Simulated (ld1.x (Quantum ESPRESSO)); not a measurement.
Which change was made? (Pu, TM)

* Element: plutonium
* Generator: ld1.x (Quantum ESPRESSO) 7.5
* Type: norm-conserving Troullier–Martins (Kleinman–Bylander form)
* Functional: PBE
* Relativity: scalar-relativistic
* Frozen core: [Xe] 4f14 5d10
* Valence charge: 16
* Reference configuration: 5f6 6s2 6p6 6d0 7s2 7p0
* Partial waves: 6s (bound): rc 2.55 bohr; 6d (bound, empty): rc 3.65 bohr; 5f (bound): rc 1.05 bohr; 6p (bound): rc 1.80 bohr
* Local potential: the p channel
* Core correction: none

Occupied shells without a wave of their own: 7s. They enter only through the test configuration that unscreens the potential.

Cutoffs, loose and tight: the cutoffs (Ry, on a coarse ladder) from which the occupation-weighted sum of valence levels, in a spherical-Bessel basis at the reference potential, stays within 10 and 1 mRy of its value at 400 Ry. They do not see the model core or the augmentation charge, which bear on the density cutoff. Test errors are all-electron minus pseudo excitation energies from the reference, over the configurations 5f6 6s2 6p6 6d0 7s1 7p0; 5f6 6s2 6p6 6d0 7s0 7p0; 5f5 6s2 6p6 6d0 7s0 7p0; 5f6 6s2 6p6 6d0 7s0 7p2; 5f6 6s2 6p6 6d1 7s0 7p0; 5f6 6s2 6p6 6d0 7s1.5 7p0; 5f6 6s2 6p6 6d0.5 7s1.5 7p0; variants that change the core or the reference have their own tests. The largest error is taken over the tests solved by every variant that gives reliable tests at all, those not shown here included: 5f6 6s2 6p6 6d0 7s0 7p0; 5f6 6s2 6p6 6d0 7s1 7p0; 5f6 6s2 6p6 6d0 7s1.5 7p0; 5f6 6s2 6p6 6d0.5 7s1.5 7p0; 5f6 6s2 6p6 6d1 7s0 7p0.

The base gives: outcome: generated, misses its reference levels by 0.52 eV; cutoff, loose: 160 Ry; cutoff, tight: 200 Ry; bound ghosts: none; largest test error (meV): -1850.

**Question.** After one change the result is: outcome: failed: the pseudo-atom did not reach self-consistency. Which change was it?
A. all radii scaled by about 0.84 (s 2.16, p 1.52, d 3.08, f 0.88 bohr)
B. wave 6p (bound): rc 1.80 bohr becomes 6p (bound): rc 2.58 bohr
C. local potential all-electron potential smoothed inside 0.90 bohr (lloc = -1)

**Answer.** B. The others give: local potential all-electron potential smoothed inside 0.90 bohr (lloc = -1) → outcome: failed: run_pseudo: Errors in PS-KS equation | all radii scaled by about 0.84 (s 2.16, p 1.52, d 3.08, f 0.88 bohr) → outcome: generated, misses its reference levels by 0.39 eV; cutoff, loose: 260 Ry; cutoff, tight: 300 Ry; bound ghosts: none; largest test error (meV): -1394.

Run times: 4 timed runs behind this (2 unconverged or failed) lasted 1.8 to 4.8 s of wall time each, on one thread (processor not recorded).
